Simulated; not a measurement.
All-electron atom: Hg2+ in [Kr] 4d10 4f14 5s1.5 5p6 5d10 5f0.5 (fractional occupations, a model configuration).

All-electron calculation, scalar-relativistic Kohn-Sham, HCTH/407, spin-unpolarised, spherical densities, finite nucleus; Fermi nuclear charge, rms radius 5.4648 fm. Program: a radial shooting solver on a logarithmic mesh with Libxc functionals.

Energy parts (eV):
| part | energy |
|---|---|
| total | -534038.61 |
| kinetic | 598998.06 |
| electron-nucleus | -1327958.01 |
| Hartree | 205289.11 |
| exchange-correlation | -10367.77 |

Orbitals (lengths in bohr, moments of r in powers of bohr; r(90%) holds 90 % of the orbital's charge):
orbital	occ.	eigenvalue (eV)	r(90%)	<r^4>	<1/r>
1s	2	-83141.84	0.0304	4.000e-07	97.48
2s	2	-14770.45	0.109	0.00005827	22.88
2p	6	-12751.01	0.103	0.00004756	20.28
3s	2	-3527.730	0.265	0.002099	8.485
3p	6	-2943.714	0.272	0.002315	7.724
3d	10	-2327.982	0.256	0.001776	7.265
4s	2	-797.1391	0.572	0.04656	3.645
4p	6	-605.3682	0.616	0.06222	3.288
4d	10	-377.4116	0.668	0.08490	2.953
4f	14	-124.1840	0.767	0.1547	2.545
5s	1.5	-144.2674	1.28	1.180	1.512
5p	6	-92.2642	1.49	2.146	1.290
5d	10	-33.9940	2.11	8.735	0.9402
5f	0.5	-5.7859	8.77	2286	0.2065
6s	0	-26.3356	3.39	55.61	0.5489
6p	0	-17.4429	4.33	149.3	0.4179
6d	0	-9.2140	6.56	789.4	0.2753
6f	0	-3.4012	13.9	16010	0.1473

The highest occupied level is 5f at -5.786 eV. The configuration is held as typed, so some empty levels lie below it. The electron density at the nucleus is 2.497e+06 e/bohr^3 (large components only).

The calculation behind this needed 0.26 s on one thread (processor not recorded).
